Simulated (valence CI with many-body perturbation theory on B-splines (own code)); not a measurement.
**Mc34+: M1 decay**

Level of theory: relativistic CI+MBPT: three valence electrons over a frozen Dirac-Fock core [Xe] 4f14 5d10, radial functions for each j: 8 s, 8 p, 9 d, 9 f, 6 g, 3 h, 2 i, with the one-electron correlation potential Σ1 (screened to all orders), the two-electron term Σ2, the three-electron term Σ3, Breit, model QED; selected single and double excitations, second order for the rest, scaled by the run's own slope (own B-spline code, finite nucleus).

The last digits are not significant, and no measured levels were compared; by estimate large intervals hold to a few tenths of a per cent, small ones and those within an open d or f shell to about a per cent. The start configuration was taken from a lighter ion of the sequence.

Lines 51 to 100 of 120 in falling wavelength, among levels below 403910 cm⁻¹, chosen from the decays that carry over 1 % of a level's rate. Wavelengths and rates use the calculated energies. Weak lines are less certain than strong ones. Lines between different terms over intervals too small for the method are left out, as are lines whose strength nearly cancels. Where a level lies close to another of its J and parity, the split of strength between their lines is uncertain.

Levels are named by their leading jj configuration (3d3/2^4 stands for four electrons in 3d with j = 3/2), which in mixed levels can hold well under half, so a name can repeat and another be missing. Letters in brackets count levels of one name in rising energy.

| λ vac (nm) | Upper | Lower | Type | A (s⁻¹) | Branch % |
| --- | --- | --- | --- | --- | --- |
| 126.1 | (5f5/2^2 5f7/2) J=5/2 [b] | (5f5/2^3) J=5/2 | M1 | 5.05e+03 | 56.9 |
| 124.9 | (5f5/2^2 5f7/2) J=3/2 [b] | (5f5/2^3) J=5/2 | M1 | 2.91e+03 | 91.8 |
| 123.6 | (5f5/2 5f7/2^2) J=11/2 [b] | (5f5/2^2 5f7/2) J=11/2 [b] | M1 | 5.81e+03 | 63.3 |
| 122.3 | (5f5/2 5f7/2^2) J=1/2 | (5f5/2^2 5f7/2) J=3/2 [b] | M1 | 8.91e+03 | 80.9 |
| 122.0 | (5f5/2 5f7/2^2) J=1/2 | (5f5/2^2 5f7/2) J=1/2 | M1 | 1.13e+03 | 10.3 |
| 119.6 | (5f5/2 5f7/2^2) J=7/2 [a] | (5f5/2^2 5f7/2) J=7/2 [a] | M1 | 3.29e+03 | 22.1 |
| 119.5 | (5f5/2 5f7/2^2) J=5/2 [a] | (5f5/2^2 5f7/2) J=7/2 [b] | M1 | 1.84e+03 | 16.1 |
| 119.0 | (5f5/2 5f7/2^2) J=15/2 | (5f5/2^2 5f7/2) J=13/2 | M1 | 5.74e+03 | 55.7 |
| 118.9 | (5f5/2 5f7/2^2) J=13/2 [b] | (5f5/2^2 5f7/2) J=11/2 [b] | M1 | 2.67e+03 | 41.3 |
| 118.6 | (5f5/2 5f7/2^2) J=9/2 [b] | (5f5/2^2 5f7/2) J=7/2 [b] | M1 | 1.12e+04 | 69.4 |
| 118.0 | (5f5/2 5f7/2^2) J=11/2 [a] | (5f5/2^2 5f7/2) J=13/2 | M1 | 7.81e+02 | 6.9 |
| 116.0 | (5f5/2 5f7/2^2) J=7/2 [a] | (5f5/2^2 5f7/2) J=5/2 [a] | M1 | 9.33e+03 | 62.5 |
| 114.0 | (5f5/2^2 5f7/2) J=7/2 [c] | (5f5/2^2 5f7/2) J=9/2 [a] | M1 | 5.20e+01 | 1.0 |
| 113.3 | (5f5/2 5f7/2^2) J=3/2 [a] | (5f5/2^2 5f7/2) J=3/2 [a] | M1 | 1.44e+04 | 80.3 |
| 112.5 | (5f5/2 5f7/2^2) J=3/2 [a] | (5f5/2^2 5f7/2) J=5/2 [a] | M1 | 2.15e+03 | 12.0 |
| 110.7 | (5f5/2 5f7/2^2) J=3/2 [b] | (5f5/2^2 5f7/2) J=3/2 [b] | M1 | 4.78e+03 | 23.4 |
| 110.7 | (5f7/2^3) J=9/2 | (5f5/2 5f7/2^2) J=7/2 [a] | M1 | 8.55e+03 | 35.0 |
| 110.6 | (5f5/2 5f7/2^2) J=9/2 [a] | (5f5/2^2 5f7/2) J=9/2 [a] | M1 | 1.25e+04 | 65.0 |
| 110.5 | (5f5/2 5f7/2^2) J=3/2 [b] | (5f5/2^2 5f7/2) J=1/2 | M1 | 9.48e+03 | 46.4 |
| 110.4 | (5f7/2^3) J=9/2 | (5f5/2 5f7/2^2) J=11/2 [a] | M1 | 2.76e+03 | 11.3 |
| 109.8 | (5f5/2 5f7/2^2) J=3/2 [b] | (5f5/2^2 5f7/2) J=5/2 [b] | M1 | 2.69e+03 | 13.2 |
| 109.7 | (5f5/2 5f7/2^2) J=13/2 [a] | (5f5/2^2 5f7/2) J=11/2 [a] | M1 | 2.10e+04 | 91.7 |
| 106.5 | (5f5/2^2 5f7/2) J=9/2 [a] | (5f5/2^3) J=9/2 | M1 | 8.66e+03 | 99.6 |
| 105.7 | (5f5/2 5f7/2^2) J=13/2 [b] | (5f5/2^2 5f7/2) J=15/2 | M1 | 9.10e+02 | 14.1 |
| 104.6 | (5f5/2 5f7/2^2) J=5/2 [b] | (5f5/2^2 5f7/2) J=3/2 [b] | M1 | 4.51e+03 | 17.8 |
| 104.2 | (5f5/2 5f7/2^2) J=11/2 [a] | (5f5/2^2 5f7/2) J=9/2 [a] | M1 | 7.23e+03 | 64.2 |
| 104.2 | (5f5/2 5f7/2^2) J=5/2 [a] | (5f5/2^2 5f7/2) J=7/2 [a] | M1 | 3.02e+03 | 26.3 |
| 104.1 | (5f7/2^3) J=9/2 | (5f5/2 5f7/2^2) J=9/2 [a] | M1 | 9.67e+03 | 39.7 |
| 104.0 | (5f5/2 5f7/2^2) J=7/2 [a] | (5f5/2^2 5f7/2) J=9/2 [a] | M1 | 2.35e+02 | 1.6 |
| 103.8 | (5f5/2 5f7/2^2) J=5/2 [b] | (5f5/2^2 5f7/2) J=5/2 [b] | M1 | 9.88e+03 | 39.1 |
| 103.5 | (5f5/2 5f7/2^2) J=9/2 [b] | (5f5/2^2 5f7/2) J=7/2 [a] | M1 | 1.47e+03 | 9.1 |
| 102.1 | (5f5/2 5f7/2^2) J=5/2 [a] | (5f5/2^2 5f7/2) J=3/2 [a] | M1 | 3.91e+03 | 34.0 |
| 101.7 | (5f7/2^3) J=15/2 | (5f5/2 5f7/2^2) J=13/2 [a] | M1 | 1.70e+04 | 72.2 |
| 101.5 | (5f5/2^2 5f7/2) J=5/2 [b] | (5f5/2^3) J=3/2 | M1 | 3.77e+03 | 42.5 |
| 101.4 | (5f5/2 5f7/2^2) J=5/2 [a] | (5f5/2^2 5f7/2) J=5/2 [a] | M1 | 1.33e+03 | 11.6 |
| 101.2 | (5f7/2^3) J=9/2 | (5f5/2^2 5f7/2) J=7/2 [c] | M1 | 1.29e+03 | 5.3 |
| 101.1 | (5f5/2 5f7/2^2) J=17/2 | (5f5/2^2 5f7/2) J=15/2 | M1 | 5.77e+03 | 97.7 |
| 100.9 | (5f5/2^2 5f7/2) J=1/2 | (5f5/2^3) J=3/2 | M1 | 6.65e+03 | 98.7 |
| 100.7 | (5f5/2^2 5f7/2) J=3/2 [b] | (5f5/2^3) J=3/2 | M1 | 1.17e+02 | 3.7 |
| 99.97 | (5f5/2 5f7/2^2) J=5/2 [c] | (5f5/2^2 5f7/2) J=7/2 [c] | M1 | 7.60e+03 | 47.1 |
| 98.12 | (5f5/2 5f7/2^2) J=9/2 [c] | (5f5/2^2 5f7/2) J=9/2 [b] | M1 | 2.52e+03 | 29.5 |
| 95.64 | (5f5/2 5f7/2^2) J=5/2 [b] | (5f5/2^2 5f7/2) J=7/2 [b] | M1 | 3.91e+03 | 15.4 |
| 95.30 | (5f5/2 5f7/2^2) J=1/2 | (5f5/2^2 5f7/2) J=3/2 [a] | M1 | 8.60e+02 | 7.8 |
| 94.64 | (5f5/2 5f7/2^2) J=7/2 [b] | (5f5/2^2 5f7/2) J=5/2 [b] | M1 | 8.53e+03 | 71.4 |
| 94.44 | (5f5/2 5f7/2^2) J=11/2 [b] | (5f5/2^2 5f7/2) J=13/2 | M1 | 9.64e+02 | 10.5 |
| 94.31 | (5f5/2 5f7/2^2) J=9/2 [a] | (5f5/2^2 5f7/2) J=11/2 [a] | M1 | 2.14e+03 | 11.1 |
| 93.95 | (5f5/2^2 5f7/2) J=7/2 [a] | (5f5/2^3) J=9/2 | M1 | 2.09e+03 | 87.9 |
| 91.67 | (5f5/2 5f7/2^2) J=13/2 [b] | (5f5/2^2 5f7/2) J=13/2 | M1 | 2.67e+03 | 41.3 |
| 89.84 | (5f5/2 5f7/2^2) J=7/2 [c] | (5f5/2^2 5f7/2) J=9/2 [b] | M1 | 5.70e+03 | 25.3 |
| 89.66 | (5f5/2 5f7/2^2) J=11/2 [a] | (5f5/2^2 5f7/2) J=11/2 [a] | M1 | 2.56e+03 | 22.7 |

Timing: the calculation behind this took 2.9 min of wall time on one thread of Intel Xeon at 2.3 GHz. The host was shared, so the time is rough.
